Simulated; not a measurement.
Values are calculated unless marked as measured or tabulated.
Species: Te IV. Configuration: [Kr] 4d9.75 5s2 5p1 6p0.25 (fractional occupations, a model configuration).

Code: a radial shooting solver on a logarithmic mesh with Libxc functionals. Model: scalar-relativistic Kohn-Sham, exchange-only r2SCAN, spin-polarised, spherical densities, finite nucleus; open shells are filled with parallel spins first (spin-orbit coupling, left out, can overturn this in heavy ions); meta-GGA in the generalised Kohn-Sham scheme; Fermi nuclear charge, rms radius 4.7423 fm.

Energy parts (eV):
part                   energy
total             -184763.746
kinetic            193658.713
electron-nucleus  -445398.630
Hartree             71664.611
exchange            -4688.440

Orbitals (lengths in bohr, moments of r in powers of bohr; r(max) is where P^2 peaks):
| orbital | occ. | eigenvalue (eV) | <r> | r(max) | <r^4> |
|---|---|---|---|---|---|
| 1s up | 1 | -31720.30 | 0.02782 | 0.01794 | 2.877e-06 |
| 1s down | 1 | -31720.24 | 0.02782 | 0.01794 | 2.877e-06 |
| 2s up | 1 | -4910.457 | 0.1198 | 0.1013 | 0.0004930 |
| 2s down | 1 | -4910.334 | 0.1198 | 0.1013 | 0.0004930 |
| 2p up | 3 | -4408.365 | 0.1048 | 0.08125 | 0.0003564 |
| 2p down | 3 | -4408.237 | 0.1048 | 0.08125 | 0.0003563 |
| 3s up | 1 | -1011.320 | 0.3213 | 0.2922 | 0.02124 |
| 3s down | 1 | -1011.256 | 0.3213 | 0.2922 | 0.02123 |
| 3p up | 3 | -846.8348 | 0.3197 | 0.2860 | 0.02243 |
| 3p down | 3 | -846.7447 | 0.3197 | 0.2860 | 0.02243 |
| 3d up | 5 | -598.5627 | 0.2967 | 0.2383 | 0.01996 |
| 3d down | 5 | -598.4245 | 0.2967 | 0.2383 | 0.01995 |
| 4s up | 1 | -202.6101 | 0.7651 | 0.7018 | 0.6428 |
| 4s down | 1 | -202.1255 | 0.7652 | 0.7019 | 0.6428 |
| 4p up | 3 | -151.1512 | 0.8196 | 0.7379 | 0.8929 |
| 4p down | 3 | -150.6734 | 0.8195 | 0.7381 | 0.8898 |
| 4d up | 5 | -75.6223 | 0.9599 | 0.8079 | 2.005 |
| 4d down | 4.75 | -75.0681 | 0.9565 | 0.8080 | 1.954 |
| 5s up | 1 | -44.4528 | 1.922 | 1.735 | 24.71 |
| 5s down | 1 | -42.5939 | 1.911 | 1.723 | 24.32 |
| 5p up | 1 | -32.8328 | 2.204 | 1.968 | 43.80 |
| 5p down | 0 | -30.6937 | 2.165 | 1.957 | 39.85 |
| 6p up | 0.25 | -13.5268 | 4.916 | 4.680 | 959.0 |

The highest occupied level is 6p up at -13.527 eV. The configuration is held as typed, so some empty levels lie below it. The density falls to 0.001 e/bohr^3 at r = 3.71 bohr. Spin moment in Bohr magnetons: 1.5. Summed over all electrons, <r^2> = 38.83 bohr^2, which gives a Langevin (diamagnetic) susceptibility term of -30.8 x 10^-6 cm^3/mol.

Time and hardware: the calculation behind this took 0.21 s (wall time) on one thread (processor not recorded).
